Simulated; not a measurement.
Np57+, configuration [Kr] (the NIST ground configuration).

All-electron calculation, scalar-relativistic Kohn-Sham, r2SCAN, spin-polarised, spherical densities, finite nucleus; meta-GGA in the generalised Kohn-Sham scheme; Fermi nuclear charge, rms radius 5.7436 fm. Program: a radial shooting solver on a logarithmic mesh with Libxc functionals.

Energy parts (eV):
part                       energy
total                  -712491.85
kinetic                 852719.72
electron-nucleus      -1682116.92
Hartree                 126439.73
exchange-correlation     -9534.38

Orbitals (lengths in bohr, moments of r in powers of bohr; r(90%) holds 90 % of the orbital's charge):
[
 {"orbital": "1s", "occ.": "2", "eigenvalue (eV)": "-122398.9", "r(90%)": "0.0249"},
 {"orbital": "2s", "occ.": "2", "eigenvalue (eV)": "-25637.03", "r(90%)": "0.0880"},
 {"orbital": "2p", "occ.": "6", "eigenvalue (eV)": "-21786.81", "r(90%)": "0.0861"},
 {"orbital": "3s", "occ.": "2", "eigenvalue (eV)": "-8790.125", "r(90%)": "0.210"},
 {"orbital": "3p", "occ.": "6", "eigenvalue (eV)": "-7709.288", "r(90%)": "0.219"},
 {"orbital": "3d", "occ.": "10", "eigenvalue (eV)": "-6816.642", "r(90%)": "0.205"},
 {"orbital": "4s", "occ.": "2", "eigenvalue (eV)": "-4178.027", "r(90%)": "0.406"},
 {"orbital": "4p", "occ.": "6", "eigenvalue (eV)": "-3777.159", "r(90%)": "0.427"},
 {"orbital": "4d", "occ.": "0", "eigenvalue (eV)": "-3418.916", "r(90%)": "0.431"},
 {"orbital": "5s", "occ.": "0", "eigenvalue (eV)": "-2408.141", "r(90%)": "0.673"}
]

The highest occupied level is 4p at -3777.2 eV. The electron density at the nucleus is 7.469e+06 e/bohr^3 (large components only). Summed over all electrons, <r^2> = 1.229 bohr^2, which gives a Langevin (diamagnetic) susceptibility term of -0.973 x 10^-6 cm^3/mol.

The calculation behind this took 0.19 s on one thread (processor not recorded).
